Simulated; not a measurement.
Task: No I, configuration [Rn] 5f14 7s2. Calculated with a radial shooting solver on a logarithmic mesh with Libxc functionals: non-relativistic Kohn-Sham, LB94 model potential, spin-polarised, spherical densities, point nucleus; relativity is left out, which matters for an element this heavy. Some entries of the table are withheld. Estimate them.

orbital  occ.  eigenvalue (hartree)  <r> (bohr)  <1/r> (bohr^-1)
1s          2             -4583.371     0.01481              (1)
2s          2             -812.1649     0.06170            24.18
2p          6             -788.8835     0.05195            24.24
3s          2             -211.7488      0.1524            9.610
3p          6             -199.9972      0.1441              (2)
3d         10             -177.9475      0.1243            9.554
4s          2             -56.32586      0.3195              (3)
4p          6             -50.67207      0.3172            4.368
4d         10             -40.05625      0.3097            4.238
4f         14             -25.18104      0.2899              (4)
5s          2             -12.22387         (5)            2.124
5p          6              -9.89970      0.6645            2.036
5d         10              -5.75576      0.7217            1.838
6s          2              -1.70280       1.476           0.8738
6p          6              -1.07390       1.670              (6)
5f         14              -0.81658      0.9639            1.371
7s          2              -0.22427       4.196           0.2994

Result: 
(1) 1s <1/r> (bohr^-1): 101.5
(2) 3p <1/r> (bohr^-1): 9.587
(3) 4s <1/r> (bohr^-1): 4.434
(4) 4f <1/r> (bohr^-1): 4.043
(5) 5s <r> (bohr): 0.6429
(6) 6p <1/r> (bohr^-1): 0.7653

Time and hardware: the calculation behind this took 4 s (wall time) on one thread (processor not recorded).
